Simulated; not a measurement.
`C[O][InH][Cl]` + ethanol → `CC[O][InH][Cl]` + CH₃OH  (ligand exchange at the In–O bond)

Gas-phase electronic energies from the program, PBE0-D4/def2-TZVP geometries. CCSD(T)/CBS is the MP2 limit (def2-TZVPP, def2-QZVPP) plus CCSD(T) − MP2 in def2-TZVPP, frozen cores. This one scheme is used for every species. DFT in def2-TZVPP. B3LYP here is the variant with VWN-RPA as its local correlation; programs differ in this. def2 core potentials past Kr. For In outer-core shells are correlated without core-valence functions, which leaves a few kJ/mol of doubt a bond. One conformer a species, not always the lowest.

(1) Is it downhill or uphill in electronic energy at CCSD(T)/CBS, and by how much? (An estimate is asked.)

(2) What do these levels give: r2SCANh-D4, r2SCAN0-D4, B3LYP, BHLYP, MP2/def2-SVP, CCSD/CBS(def2)? (An estimate is asked.)

(3) What do rigid-rotor, harmonic-oscillator terms from PBE0-D4/def2-TZVP frequencies (298.15 K, 1 bar) make of the CCSD(T)/CBS value? (An estimate is asked.)

Largest T1 diagnostic among the species: 0.016.

## Answers

(1) The program gave: Downhill: ΔE = -4.8 kJ/mol.

(2) The calculation gave: r2SCANh-D4 -2.9, r2SCAN0-D4 -2.8, B3LYP 0.3, BHLYP 0.0, MP2/def2-SVP -4.1, CCSD/CBS(def2) -4.0 kJ/mol.

(3) The program gave: ΔZPE = -0.4 kJ/mol, ΔH = -4.8 kJ/mol, ΔS = -6 J/(mol·K), ΔG = -2.9 kJ/mol. Modes under 50 cm⁻¹ make the entropy rough.

Leaving LDA and LC-ωPBE aside and taking each functional with its dispersion term where it has one, the values, not all of them listed here, spread over 2.3 kJ/mol, from BLYP-D4 to B2PLYP. In def2-TZVPP, CCSD(T) changes the Hartree–Fock value by −4.6 kJ/mol (the triples alone add −0.8 kJ/mol) and MP2 changes it by −5.3 kJ/mol.

Wall-clock times of runs on species here (6 to 11 atoms): BLYP-D4/def2-TZVPP single point (4 runs), 1.2 to 3 s each; r2SCAN0-D4/def2-TZVPP single point (4 runs), 2.4 to 7.5 s each; PBE0-D4/def2-TZVP relaxation (4 runs), 6 to 37 s each; PBE0-D4/def2-TZVP vibrational analysis (4 runs), 29 s to 2.7 min each. They ran on 2 to 4 threads of Intel Xeon 6975P-C (where recorded). Some hosts were shared, so the times are rough. The program was a development build.
